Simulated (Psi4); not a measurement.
C$_{6}$H$_{15}$N, triplet, at the geometry of the source list (a higher spin typed on purpose: for a closed-shell molecule this is an excited state). Base run: MP2/6-31G (Psi4).

Psi4 was given this input:
```
memory 2 GB

molecule mol {
0 3
C     2.298900    0.928500    0.336500
C     1.214500   -0.126600    0.119400
C     1.671400   -1.139200   -0.936500
N    -0.036100    0.486500   -0.314400
C    -1.220000    0.182600    0.466300
C    -2.338200    1.132600    0.044500
C    -1.643900   -1.266500    0.217400
H     2.485200    1.465400   -0.591700
H     1.994600    1.643400    1.099700
H     3.227200    0.460600    0.656200
H     1.054800   -0.657700    1.071100
H     0.902100   -1.887500   -1.098200
H     2.586100   -1.635000   -0.621100
H     1.852100   -0.626300   -1.877400
H     0.075900    1.491200   -0.396800
H    -1.038000    0.309800    1.554800
H    -2.519400    1.027800   -1.022200
H    -2.066200    2.166500    0.250500
H    -3.255100    0.904900    0.582000
H    -0.888600   -1.958400    0.579900
H    -2.578900   -1.479700    0.729000
H    -1.778400   -1.422900   -0.849100
}

set {
  basis 6-31g
  reference uhf
}

energy('mp2')
print_variables()
```

Each row names what was changed in the base input (with any setting that the change needs).

```tsv
change	ΔE vs base (eV)	SCF-reference <S^2>	SCF cycles
base	0.00	2.014	18
charge = 1; multiplicity = 2	0.51	0.762	15
charge = 0; multiplicity = 1	[?]	0.000	11
charge = -1; multiplicity = 2	-2.32	0.753	24
charge = 0; multiplicity = 5	[?]	[?]	23
charge = 2; multiplicity = 3	17.21	2.025	32
charge = 0; multiplicity = 7	22.27	12.019	31
charge = 1; multiplicity = 4	11.76	3.768	37
```

Task: Fill in the missing entries.

Result: 
- charge = 0; multiplicity = 1, ΔE vs base (eV): -7.29
- charge = 0; multiplicity = 5, ΔE vs base (eV): 10.69
- charge = 0; multiplicity = 5, SCF-reference <S^2>: 6.016

Open shells are given as the SCF converged; they aren't shown to be the lowest states, and a large step between rows can be another state.

All states are at the same geometry, so the differences are vertical. Another spin state of an ion may lie lower. Anions depend strongly on diffuse functions, and one that lies above the neutral species isn't bound at this level. A row whose <S^2> is well above S(S+1) is a mixture of spin states.
